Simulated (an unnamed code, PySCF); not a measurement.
System: Mg2 (charge 0, singlet). SMILES: [Mg].[Mg]
Coordinates optimised at B3LYP-D3(BJ)/def2-TZVP (unnamed code):
```
Mg
Mg 1 3.6611
```

Quantity: atomisation energy (electronic, to ground-state atoms), in kcal/mol. Cores are frozen in the correlated levels unless marked. Open shells are spin-unrestricted. Spin-orbit coupling is left out. No relativistic terms. The coupled-cluster limit lacks core correlation, which all-electron functionals hold. CBS(X,Y): correlation extrapolated as X^-3; Hartree-Fock from the larger set.

| level | program | atomisation energy (kcal/mol) |
|---|---|---|
| HF/def2-TZVPP | unnamed code | -2.7 |
| PBE-D4/def2-TZVPD | unnamed code + dftd4 | 5.2 |
| r2SCAN-D3(BJ)/def2-TZVPD | unnamed code + dftd3 | 3.3 |
| BHLYP-D3(BJ)/def2-TZVPD | unnamed code + dftd3 | 3.2 |
| TPSSh-D4/def2-TZVPD | PySCF + dftd4 | 5.0 |
| TPSSh/def2-TZVPD | PySCF | 2.4 |
| HSE06-D4/def2-TZVPD | unnamed code + dftd4 | 4.5 |

Q: What does CCSD(T)/CBS(def2-TZVPPD,def2-QZVPPD) (unnamed code) give?

A: 1.1 kcal/mol, so HSE06-D4/def2-TZVPD differs from it by 3.4 kcal/mol.
